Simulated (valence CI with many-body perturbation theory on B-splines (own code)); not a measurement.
# Forbidden lines of Og14+

Calculated by valence CI with perturbative core correlation (CI+MBPT): four valence electrons over a frozen Dirac-Fock core [Rn] 5f14, a basis of 9 s, 9 p, 10 d, 8 f, 5 g, 3 h, 1 i functions for each j, with the one-electron correlation potential Σ1 (screened to all orders), the two-electron term Σ2, the three-electron term Σ3, Breit, model QED; selected single and double excitations, second order for the rest (own B-spline code, finite nucleus).

No measured spectrum was set against this ion. As an estimate, terms of the open shell hold to 2 to 4 % of their energy, and close levels can change places. Core correlation moves these levels by up to 17000 cm⁻¹, and in measured spectra 5 to 20 % of such shifts remained as error; rates that hang on mixing are uncertain with them. The list stops below the first excitations out of the core. The start configuration was taken from a lighter ion of the sequence.

Lines 51 to 100 of 120 in falling wavelength, among levels below 410580 cm⁻¹, chosen from the decays that carry over 1 % of a level's rate. Wavelengths and rates use the calculated energies, so an error of 3000 cm⁻¹ moves a line at 135.1 nm by 4.1 % and its rate by three times that or more. Electric multipoles are in the length gauge, E1 and E2 with the static RPA response of the core. S is in atomic units (e²a₀⁴ for E2 and M2, e²a₀⁶ for E3), for M1 in squared Bohr magnetons. Weak lines are less certain than strong ones. Lines between different terms over intervals too small for the method are left out, as are lines whose strength nearly cancels.

Levels are named by their leading jj configuration (3d3/2^4 stands for four electrons in 3d with j = 3/2), which in mixed levels can hold well under half, so a name can repeat and another be missing. Letters in brackets count levels of one name in rising energy.

```tsv
λ vac (nm)	Upper	Lower	Type	A (s⁻¹)	S (a.u.)
135.1	(6d3/2 6d5/2^3) J=4 [b]	(6d3/2^2 6d5/2^2) J=4 [c]	M1	2.40e+03	1.98e+00
134.6	(6d3/2 6d5/2^3) J=4 [a]	(6d3/2^2 6d5/2^2) J=4 [a]	M1	9.87e+03	8.04e+00
133.7	(6d3/2 6d5/2^3) J=2 [a]	(6d3/2^2 6d5/2^2) J=3 [b]	M1	3.67e+03	1.62e+00
131.9	(6d3/2 6d5/2^3) J=5	(6d3/2^2 6d5/2^2) J=5	M1	2.14e+03	2.00e+00
131.2	(6d3/2^2 6d5/2^2) J=3 [b]	(6d3/2^3 6d5/2) J=2	M1	1.34e+02	7.84e-02
130.9	(6d3/2 6d5/2^3) J=3 [b]	(6d3/2^2 6d5/2^2) J=4 [b]	M1	1.24e+03	7.19e-01
130.8	(6d3/2 6d5/2^3) J=1 [b]	(6d3/2^2 6d5/2^2) J=2 [c]	M1	3.26e+03	8.11e-01
130.4	(6d3/2 6d5/2^3) J=3 [b]	(6d3/2^2 6d5/2^2) J=2 [b]	M1	1.67e+03	9.61e-01
129.4	(6d3/2^2 6d5/2^2) J=3 [b]	(6d3/2^3 6d5/2) J=4	M1	3.28e+03	1.84e+00
129.0	(6d3/2 6d5/2^3) J=3 [c]	(6d3/2^2 6d5/2^2) J=2 [c]	M1	2.48e+03	1.38e+00
128.8	(6d3/2 6d5/2^3) J=6	(6d3/2^2 6d5/2^2) J=5	M1	3.70e+03	3.81e+00
128.5	(6d3/2^2 6d5/2^2) J=2 [b]	(6d3/2^3 6d5/2) J=2	M1	1.47e+03	5.80e-01
128.5	(6d3/2^2 6d5/2^2) J=2 [b]	(6d3/2^3 6d5/2) J=2	E2	2.47e+01	3.87e-01
128.1	(6d3/2^2 6d5/2^2) J=4 [b]	(6d3/2^3 6d5/2) J=2	E2	1.72e+01	4.76e-01
127.8	(6d3/2 6d5/2^3) J=3 [b]	(6d3/2^2 6d5/2^2) J=3 [b]	M1	3.60e+03	1.95e+00
126.8	(6d3/2 6d5/2^3) J=3 [a]	(6d3/2^2 6d5/2^2) J=2 [a]	M1	9.11e+03	4.82e+00
126.3	(6d3/2^2 6d5/2^2) J=4 [b]	(6d3/2^3 6d5/2) J=4	M1	4.29e+01	2.88e-02
126.3	(6d3/2^3 6d5/2) J=2	(6d3/2^4) J=0	E2	3.66e+01	5.26e-01
125.0	(6d3/2 6d5/2^3) J=2 [a]	(6d3/2^2 6d5/2^2) J=1	M1	1.55e+03	5.60e-01
120.9	(6d3/2 6d5/2^3) J=2 [b]	(6d3/2^2 6d5/2^2) J=2 [c]	M1	3.75e+03	1.23e+00
120.3	(6d3/2 6d5/2^3) J=5	(6d3/2^2 6d5/2^2) J=4 [a]	M1	1.28e+03	9.07e-01
118.4	(6d3/2 6d5/2^3) J=1 [a]	(6d3/2^2 6d5/2^2) J=2 [a]	M1	7.82e+03	1.44e+00
118.2	(6d3/2 6d5/2^3) J=1 [a]	(6d3/2^2 6d5/2^2) J=0 [a]	M1	7.17e+03	1.32e+00
112.9	(6d3/2^2 6d5/2^2) J=2 [c]	(6d3/2^3 6d5/2) J=3	M1	6.25e+03	1.67e+00
112.0	(6d3/2 6d5/2^3) J=2 [a]	(6d3/2^2 6d5/2^2) J=3 [a]	M1	3.37e+03	8.79e-01
109.1	(6d3/2 6d5/2^3) J=1 [b]	(6d3/2^2 6d5/2^2) J=2 [b]	M1	2.80e+02	4.05e-02
108.2	(6d3/2 6d5/2^3) J=3 [c]	(6d3/2^2 6d5/2^2) J=4 [b]	M1	3.12e+02	1.03e-01
107.9	(6d3/2 6d5/2^3) J=3 [b]	(6d3/2^2 6d5/2^2) J=3 [a]	M1	9.39e+02	3.06e-01
107.5	(6d3/2^2 6d5/2^2) J=2 [c]	(6d3/2^3 6d5/2) J=2	M1	2.25e+03	5.16e-01
106.6	(6d3/2 6d5/2^3) J=0	(6d3/2^2 6d5/2^2) J=1	M1	7.00e+03	3.15e-01
106.6	(6d3/2 6d5/2^3) J=3 [b]	(6d3/2^2 6d5/2^2) J=4 [a]	M1	1.20e+03	3.78e-01
106.2	(6d3/2^2 6d5/2^2) J=4 [c]	(6d3/2^3 6d5/2) J=3	M1	2.26e+03	9.03e-01
105.3	(6d3/2^2 6d5/2^2) J=2 [b]	(6d3/2^3 6d5/2) J=1	M1	3.50e+02	7.58e-02
103.7	(6d3/2 6d5/2^3) J=4 [b]	(6d3/2^2 6d5/2^2) J=3 [b]	M1	2.61e+03	9.73e-01
102.4	(6d3/2 6d5/2^3) J=2 [b]	(6d3/2^2 6d5/2^2) J=4 [b]	E2	1.51e+02	7.56e-01
102.2	(6d3/2 6d5/2^3) J=3 [b]	(6d3/2^2 6d5/2^2) J=2 [a]	M1	2.43e+02	6.75e-02
102.1	(6d3/2 6d5/2^3) J=2 [b]	(6d3/2^2 6d5/2^2) J=2 [b]	M1	2.00e+02	3.94e-02
101.6	(6d3/2 6d5/2^3) J=1 [b]	(6d3/2^2 6d5/2^2) J=1	M1	1.63e+03	1.89e-01
100.4	(6d3/2 6d5/2^3) J=2 [b]	(6d3/2^2 6d5/2^2) J=3 [b]	M1	7.48e+02	1.40e-01
100.3	(6d3/2^2 6d5/2^2) J=4 [c]	(6d3/2^3 6d5/2) J=4	E2	4.84e+01	3.95e-01
95.54	(6d3/2 6d5/2^3) J=4 [b]	(6d3/2^2 6d5/2^2) J=5	M1	3.29e+03	9.57e-01
95.46	(6d3/2 6d5/2^3) J=2 [b]	(6d3/2^2 6d5/2^2) J=1	M1	1.78e+03	2.87e-01
93.03	(6d3/2^2 6d5/2^2) J=2 [d]	(6d3/2^3 6d5/2) J=3	E2	1.10e+02	3.43e-01
93.03	(6d3/2^2 6d5/2^2) J=2 [d]	(6d3/2^3 6d5/2) J=3	M1	1.01e+02	1.51e-02
91.93	(6d3/2 6d5/2^3) J=3 [c]	(6d3/2^2 6d5/2^2) J=3 [a]	M1	7.30e+02	1.47e-01
90.19	(6d3/2 6d5/2^3) J=4 [b]	(6d3/2^2 6d5/2^2) J=3 [a]	M1	1.97e+02	4.81e-02
89.32	(6d3/2^2 6d5/2^2) J=2 [d]	(6d3/2^3 6d5/2) J=2	M1	2.66e+02	3.52e-02
89.32	(6d3/2^2 6d5/2^2) J=2 [d]	(6d3/2^3 6d5/2) J=2	E2	1.74e+01	4.42e-02
89.29	(6d3/2 6d5/2^3) J=4 [b]	(6d3/2^2 6d5/2^2) J=4 [a]	M1	9.40e+02	2.23e-01
88.63	(6d3/2 6d5/2^3) J=1 [b]	(6d3/2^2 6d5/2^2) J=2 [a]	M1	2.90e+03	2.25e-01
```

Time and hardware: the run behind this took 4.3 min of wall time on one thread of Arm Neoverse V2. The host was shared, so the time is rough.
